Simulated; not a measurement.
Correlation energies from several functionals, in hartree. Species: Am [Rn] 5f7 7s2; Lr2+ [Rn] 5f14 7s1; Hg [Hg]. Calculated with a radial shooting solver on a logarithmic mesh with Libxc functionals: non-relativistic Kohn-Sham, exchange-only PBE, spin-polarised, spherical densities, point nucleus. Every spin shell is full or empty, so the densities are truly spherical. Functionals are evaluated on that one density, not self-consistently.

functional       Am     Lr2+       Hg
PW92        -10.013  -11.004  -8.3189
PZ          -10.017  -11.018  -8.3258
Wigner      -5.0405  -5.4789  -4.3248
Chachiyo    -9.9019  -10.895  -8.2273
PBEsol      -6.6622  -7.3748  -5.4845
LYP         -5.1552  -5.6490  -4.3425
P86         -6.6993  -7.4145  -5.5071
PW91        -6.3925  -7.0900  -5.2542
AM05        -9.4676  -10.429  -7.8375
OP (B88)    -5.0614  -5.5715  -4.2533
revTPSS     -6.0149  -6.6685  -4.9408
SCAN        -6.0384  -6.6969  -4.9418
r2SCAN      -6.0504  -6.7002  -4.9575
B95         -7.4524  -8.3077  -6.0704
Tao-Mo      -5.8520  -6.5115  -4.7897

Cost: 3 timed runs behind this took 0.42 to 0.52 s of wall time each, on one thread (processor not recorded).
